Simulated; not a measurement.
PBE against PBE0 for CoS. Each level is taken at its own relaxed geometries (where no basis is named, def2-TZVP; DFT functionals carry a dispersion term only where D3 is named; B3LYP without a tag has the VWN-RPA local term).

The structure compared is the lowest at PBE0 among those that both levels reach and that pass the checks made (modes over 15 cm⁻¹, clear bonding, no singlet with degenerate open orbitals and, where defined, T1 under 0.022 for singlets or 0.03 for open shells and <S²> within 0.1 of the pure value). Its geometry at PBE0:

```xyz
2

Co     0.0036     0.0102    -0.9853
S     -0.0036    -0.0102     0.9853
```
Charge 0, spin multiplicity 4.

```tsv
quantity	B3LYP/6-31G*	PBE	r2SCAN	B3LYP (VWN5)	PBE0	PBE − PBE0
mean S–Co bond of the quartet (Å)	1.973	1.980	1.966	1.985	1.971	+0.009
highest mode of the quartet (cm⁻¹)	537	520	539	522	539	-19
```

Open shells are unrestricted. Multiplicity 2 is left out (<S²> = 1.767 at PBE0). Multiplicity 6 is left out (unconverged or unlike at the two levels, or too high above the lowest end found). The multiplicity alone is fixed; the levels may sit in different spatial states. 

PBE0 is itself an approximate functional, so these are differences between two approximations. Differences are taken before rounding.
Like structures have the same bonds, angles within 12° and torsions within 30°; open shells and d-metal species must also agree within 0.045 Å and 12 % in the top mode, and such a diatomic may not be both longer by over 0.015 Å and stiffer by over 3 % at one level, to screen out the grossest mismatches of electronic state.
Bonds are judged by distance (1.2 times the sum of covalent radii, 1.32 for bridging hydrogen, 1.5 where pieces are held stiffly; atoms across a flat four-ring of two O, N, S or halogen bridges, and doubly bridged s-block atoms, are not joined).
